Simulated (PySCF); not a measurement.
Ranking problems on computed properties.

All species are isolated and taken at one optimised geometry, non-relativistic unless stated. Electronic properties by PySCF.

Dipoles, sizes and rotational constants follow the conformer. The torsions of the flexible species, by atom-mapped SMILES:
- `[NH2:1][CH2:2][C@H:3]([CH2:4][SiH3:5])[CH:6]([F:7])[F:8]`: N1–C2–C3–C4 -63°, C2–C3–C4–Si5 164°, C2–C3–C6–F7 -63°, H–N1–C2–C3 -68°, H–N1–C2–C3 173°
- `[CH3:1][c:2]1[cH:3][s:4][c:5]([S:6](=[O:7])(=[O:8])[Cl:9])[cH:10]1`: S4–C5–S6–O7 -157°
- `[CH3:1][C:2](=[O:3])[c:4]1[cH:5][s:6][c:7]([S:8](=[O:9])(=[O:10])[Cl:11])[cH:12]1`: C1–C2–C4–C5 180°, S6–C7–S8–O9 -27°
- `[CH3:1][Si@@H:2]([PH2:3])[Si@H:4]([SiH3:5])[CH2:6][SiH3:7]`: C1–Si2–Si4–Si5 -52°, Si2–Si4–C6–Si7 -176°, H–P3–Si2–C1 72°, H–P3–Si2–C1 -21°
- `[CH2:1]=[CH:2][N:3]([CH:4]([CH3:5])[CH3:6])[Si@H:7]([SiH3:8])[Cl:9]`: C1–C2–N3–C4 171°, C2–N3–C4–C5 69°, C2–N3–Si7–Si8 -52°
- `[CH3:1][NH:2][SiH2:3][C@@H:4]([F:5])[C@@H:6]([CH3:7])[F:8]`: C1–N2–Si3–C4 177°, N2–Si3–C4–F5 40°, Si3–C4–C6–C7 -69°
- `[CH3:1][CH2:2][C@:3]([CH3:4])([F:5])[S:6](=[O:7])(=[O:8])[Cl:9]`: C1–C2–C3–C4 -55°, C2–C3–S6–O7 49°
- `[CH3:1][C@@H:2]([CH2:3][NH2:4])[CH2:5][SiH:6]([F:7])[F:8]`: C1–C2–C3–N4 179°, C1–C2–C5–Si6 -170°, C2–C5–Si6–F7 -56°, H–N4–C3–C2 73°, H–N4–C3–C2 -166°
- `[H]/[C:1]=[C:2](/[C:3]#[N:4])[CH2:5][F:6]`: C1–C2–C5–F6 0°
- `[CH3:1][CH2:2][CH2:3][NH:4]`: C1–C2–C3–N4 180°, H–N4–C3–C2 0°
- `[F:1][CH2:2][C@@H:3]1[CH2:4][C@@:5]12[CH2:6][C@@H:7]2[S:8][SiH3:9]`: F1–C2–C3–C4 151°, C6–C7–S8–Si9 -159°

The conformers of `COC(=O)P(C)CCP` and `CS[C@@H]1[C@H]2C[C@H](C2)[Si@@H]1F` aren't listed.

Task: Rank by HOMO energy, highest first (PBE0/pcSseg-1 at GFN2-xTB geometries).
A. `CC(=O)c1csc(S(=O)(=O)Cl)c1`
B. `NC[C@H](C[SiH3])C(F)F`
C. `CC1=CSC(S(=O)(=O)Cl)=C1`
D. `COC(=O)P(C)CCP`

Result: D (-6.87 eV), B (-7.08 eV), C (-7.77 eV), A (-8.02 eV).

Task: By how much do the two ends of that ranking differ?

Result: By 1.15 eV, between `COC(=O)P(C)CCP` and `CC(=O)c1csc(S(=O)(=O)Cl)c1`.

Task: Rank by HOMO–LUMO gap, highest first (PBE0/pcSseg-1 at GFN2-xTB geometries).
A. `CC(=O)C1=CSC(S(=O)(=O)Cl)=C1`
B. `CS[C@@H]1[C@H]2C[C@H](C2)[Si@@H]1F`
C. `C(F)([C@H](CN)C[SiH3])F`
D. `CN[SiH2][C@@H](F)[C@@H](C)F`
E. `O=S(=O)(Cl)[C@](F)(C)CC`
F. `C=CN(C(C)C)[Si@H]([SiH3])Cl`
G. `[Si@H]([Si@@H](C)P)(C[SiH3])[SiH3]`
H. `c1c(csc1S(=O)(Cl)=O)C`

Result: C (7.89 eV), E (7.54 eV), D (7.41 eV), B (6.90 eV), G (6.44 eV), F (5.75 eV), H (5.64 eV), A (5.46 eV).

Task: By how much do the two ends of that ranking differ?

Result: By 2.43 eV, between `NC[C@H](C[SiH3])C(F)F` and `CC(=O)c1csc(S(=O)(=O)Cl)c1`.

Task: Rank by smallest rotational constant, highest first (GFN2-xTB).
A. `C[C@@H](CN)C[SiH](F)F`
B. `C(/C(=[C]\[H])C#N)F` [radical]
C. `CCC[NH]` [radical]
D. `Cc1csc(S(=O)(=O)Cl)c1`
E. `CC(=O)c1csc(S(=O)(=O)Cl)c1`
F. `[n-]1c(F)ccc1`
G. `[C@]12([C@@H](C2)CF)[C@@H](S[SiH3])C1`
H. `C[Si@H]([Si@@H](C[SiH3])[SiH3])P`

Result: C (3.675 GHz), F (2.614 GHz), B (1.848 GHz), A (0.915 GHz), G (0.639 GHz), D (0.533 GHz), H (0.451 GHz), E (0.332 GHz).

Task: By how much do the two ends of that ranking differ?

Result: By 3.343 GHz, between `CCC[NH]` [doublet state] and `CC(=O)c1csc(S(=O)(=O)Cl)c1`.

Task: Rank by dipole moment, highest first (PBE0/pcSseg-1 at GFN2-xTB geometries).
A. `CN[SiH2][C@@H](F)[C@@H](C)F`
B. `NC[C@H](C[SiH3])C(F)F`
C. `CC[C@](C)(F)S(=O)(=O)Cl`
D. `O=C(c1cc(sc1)S(=O)(Cl)=O)C`

Result: C (4.16 D), D (2.35 D), B (1.69 D), A (1.08 D).

Cost: 14 timed runs behind this (inputs of 9 to 23 atoms) took 9.7 s to 3.7 min of wall time each (median 70 s), on one thread of various AMD EPYC, Arm Neoverse and Intel Xeon processors (where recorded). Some hosts were shared, so the times are rough.
